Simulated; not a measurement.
`C#C[SiH2]C[SiH3]` + `[GaH2][O][SbH2]` → `C#C[SiH2][GaH2]` + `[SiH3]C[O][SbH2]`  (redistribution)

Gas-phase electronic energies from the program, PBE0-D4/def2-TZVP geometries. CBS: MP2 limit from def2 TZ/QZ plus the TZ coupled-cluster correction, frozen cores. DFT in def2-TZVPP. Elements past krypton have def2 core potentials. For Ga, Sb outer-core shells are correlated without core-valence functions, which leaves a few kJ/mol of doubt a bond. Scalar relativity is left out up to krypton. One conformer a species, not always the lowest.

CCSD(T)/CBS gives +1.97 eV.

Task: Another level gave +1.89 eV. Which?
A. CCSD/def2-TZVPP
B. PBE-D4/def2-TZVPP
C. ωB97X-V/def2-TZVPP
D. PBE0/def2-TZVPP

Result: C. ωB97X-V 1.89, PBE-D4 1.71, CCSD/def2-TZVPP 1.97, PBE0 1.78 eV.

Largest T1 diagnostic among the species: 0.016.

From PBE to PBE0 (25 % exact exchange), in def2-TZVPP and without D4, ΔE moves by +0.08 eV.

CCSD(T)/CBS has its own doubt, a few kJ/mol and more with outer-core shells, so smaller differences from it don't rank the levels.

Wall-clock times of runs on species here (7 to 13 atoms): PBE-D4/def2-TZVPP single point (4 runs), 2.5 to 4 s each; CCSD(T)/def2-TZVPP single point (4 runs), 77 s to 4.1 min each. They ran on 2 to 4 threads of Arm Neoverse V1 or Intel Xeon Platinum 8375C. The hosts were shared with other jobs. The program was a development build.
